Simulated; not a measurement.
Reaction (redistribution): `[OH][Zn][SeH]` + `[OH][Al]([OH])[SH]` → `[OH][Al]([OH])[SeH]` + `[OH][Zn][SH]`

Calculated with an electronic-structure code (gas phase, PBE0-D4/def2-TZVP geometries, no zero-point term in ΔE). CCSD(T)/CBS adds triple-zeta CCSD(T) − MP2 to the extrapolated MP2 energy (def2 sets, frozen cores). This one scheme is used for every species. Functionals use def2-TZVPP. For Se outer-core shells are correlated without core-valence functions, which leaves a few kJ/mol of doubt a bond. Scalar relativity is left out up to krypton. Each species was taken in one conformer, which may not be the lowest.

```tsv
level	ΔE (kJ/mol)	difference from CCSD(T)/CBS
BLYP-D4	12.9	0.1
r2SCAN-D4	11.3	-1.5
r2SCANh-D4	11.8	-1.0
CAM-B3LYP-D4	13.8	1.0
ωB97X-V	12.9	0.1
PBE	10.8	-2.0
LC-ωPBE	11.7	-1.1
CCSD(T)/def2-SVP	21.1	8.3
HF/def2-TZVPP	16.7	3.9
MP2/def2-QZVPP	11.4	-1.4
CCSD(T)/CBS	12.8	0
```

Largest T1 diagnostic among the species: 0.016.

In def2-TZVPP, CCSD(T) changes the Hartree–Fock value by −5.6 kJ/mol (the triples alone add −0.8 kJ/mol) and MP2 by −6.2 kJ/mol. At CCSD(T), def2-SVP lies +8.3 kJ/mol from the extrapolated value and def2-TZVPP −1.8 kJ/mol.

Wall-clock times of runs on species here (5 to 7 atoms): BLYP-D4/def2-TZVPP single point (4 runs), 0.95 to 4.2 s each; PBE0-D4/def2-TZVP vibrational analysis (3 runs), 43 to 88 s each. They ran on 2 threads of various AMD EPYC and Arm Neoverse processors (where recorded). Some hosts were shared with other jobs. The program was a development build.
